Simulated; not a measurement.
Single points on AlMe2(NH2) (C2H8AlN).

```yaml
crystal:
  periodic: [false, false, false]
  atoms:
    - {symbol: Al, position_ang: [-0.092529, -0.158597, 0.000760]}
    - {symbol: C, position_ang: [1.875539, -0.221038, -0.011755]}
    - {symbol: H, position_ang: [2.279978, -1.254087, -0.042702]}
    - {symbol: H, position_ang: [2.296797, 0.274495, 0.890025]}
    - {symbol: H, position_ang: [2.288845, 0.325838, -0.886978]}
    - {symbol: C, position_ang: [-1.117121, 1.522929, 0.005829]}
    - {symbol: H, position_ang: [-2.215192, 1.365548, 0.042302]}
    - {symbol: H, position_ang: [-0.897464, 2.127466, -0.901127]}
    - {symbol: H, position_ang: [-0.841710, 2.158344, 0.875540]}
    - {symbol: N, position_ang: [-0.994263, -1.706402, 0.008526]}
    - {symbol: H, position_ang: [-0.570071, -2.637048, 0.001145]}
    - {symbol: H, position_ang: [-2.012808, -1.797456, 0.018425]}
basis:
  gaussian: {orbitals: def2-SVP, initial_orbitals: start.molden}
hamiltonian: {xc: pbe0, dispersion: d4}
scf: {omitted_lower_state_checks: [starts]}
output: {orbitals: {seedname: orbitals}}
```

The file start.molden holds the orbitals of an earlier run on this structure, at another level or in another basis.

```sh
$ dft run in.yaml --threads 4 --pin off --events-out ev --progress --plain --max-ram 3916MiB
```

It prints (some lines left out):

```
Functional definition: PBE0
1178 factors; their error is unknown
mean field evaluation 1: about -10280.2983 eV, gradient 6.4e0 eV
mean field evaluation 2: about -10280.4243 eV, gradient 9.3e-2 eV
mean field evaluation 4: about -10280.5208 eV, gradient 1.1e-4 eV
mean field -10280.52076583 eV, -377.8021697572 hartree, gradient 1.0e-5 eV, S^2 0.000000; 0 other end points of the search recorded, 0 dependent functions left out
reference -10280.52079649 eV, -377.8021708836 hartree; 20, 20 occupied and 80, 80 virtual orbitals, 1178 factors
Total energy: -10280.67867044 eV, -377.8079726444 hartree
Checks for a lower state left out: starts
```

It took 0.81 s on 4 threads of Arm Neoverse V2 on a shared host.

The first input with `gaussian: {orbitals: def2-TZVP, initial_orbitals: start.molden}`, `hamiltonian: {xc: {name: BLYP}, dispersion: d4}` (abridged; 1.7 s):

```
Functional definition: BLYP
mean field -10292.89751513 eV, -378.2570069046 hartree, gradient 2.4e-5 eV, S^2 0.000000
Total energy: -10293.29808024 eV, -378.2717274007 hartree
Checks for a lower state left out: starts
```

First input, but with `gaussian: {orbitals: def2-TZVP, initial_orbitals: start.molden}`, `hamiltonian: {xc: r2scan, dispersion: d4}` (abridged; 2.4 s):

```
Functional definition: r2SCAN
mean field -10291.71771825 eV, -378.2136501689 hartree, gradient 1.2e-5 eV, S^2 0.000000
Total energy: -10291.76597564 eV, -378.2154235952 hartree
Checks for a lower state left out: starts
```

The first input with `gaussian: {orbitals: def2-TZVP, initial_orbitals: start.molden}`, `hamiltonian: {xc: {name: r2SCANh}, dispersion: d4}` (abridged; 2.7 s):

```
Functional definition: r2SCANh
mean field -10291.50435250 eV, -378.2058091223 hartree, gradient 2.2e-5 eV, S^2 0.000000
Total energy: -10291.55549091 eV, -378.2076884240 hartree
Checks for a lower state left out: starts
```

As the first input, with `gaussian: {orbitals: def2-TZVP, initial_orbitals: start.molden}`, `hamiltonian: {xc: {name: r2SCAN0}, dispersion: d4}` (abridged; 2.8 s):

```
Functional definition: r2SCAN0
mean field -10291.20512294 eV, -378.1948126386 hartree, gradient 2.4e-5 eV, S^2 0.000000
Total energy: -10291.26140346 eV, -378.1968809095 hartree
Checks for a lower state left out: starts
```

First input, but with `gaussian: {orbitals: def2-TZVPP, initial_orbitals: start.molden}`, `correlation: {method: ccsd_t}` and without the key `hamiltonian` (abridged; 4.9 min):

```
Functional definition: HF
mean field -10255.32876400 eV, -376.8763807655 hartree, gradient 2.3e-6 eV, S^2 0.000000
8 core orbitals not correlated: weight in the atoms' cores, before any rotation towards them, 1.000 or more for the frozen orbitals, at most 0.000 for the correlated occupied ones
second order -17.96858648 eV of doubles, -0.00000000 eV of singles
cycle   1  -18.65347955 eV  change   -6.8e-1 eV  update   8.1e-2
cycle   2  -19.07236584 eV  change   -4.2e-1 eV  update   2.4e-2
cycle   3  -19.14430520 eV  change   -7.2e-2 eV  update   1.1e-2
cycle   4  -19.14098023 eV  change    3.3e-3 eV  update   3.0e-3
cycle   5  -19.14100692 eV  change   -2.7e-5 eV  update   1.5e-3
cycle   6  -19.14090125 eV  change    1.1e-4 eV  update   4.7e-4
cycle   7  -19.14076493 eV  change    1.4e-4 eV  update   1.6e-4
cycle   8  -19.14078566 eV  change   -2.1e-5 eV  update   5.2e-5
cycle   9  -19.14078571 eV  change   -4.7e-8 eV  update   1.4e-5
perturbative correction -0.71779836 eV, -0.0263786032 hartree
Total energy: -10275.18734807 eV, -377.6061702695 hartree
Checks for a lower state left out: starts
```

First input, but with `gaussian: {orbitals: def2-TZVP, initial_orbitals: start.molden}`, `hamiltonian: {xc: {name: CAM-B3LYP}, dispersion: d4}` (abridged; 1.7 s):

```
Functional definition: CAM-B3LYP
mean field -10292.88268312 eV, -378.2564618383 hartree, gradient 7.6e-6 eV, S^2 0.000000
Total energy: -10293.04335410 eV, -378.2623663879 hartree
Checks for a lower state left out: starts
```

Geometry: PBE-D4/def2-SVP.

Correlated methods freeze 8 core orbitals.
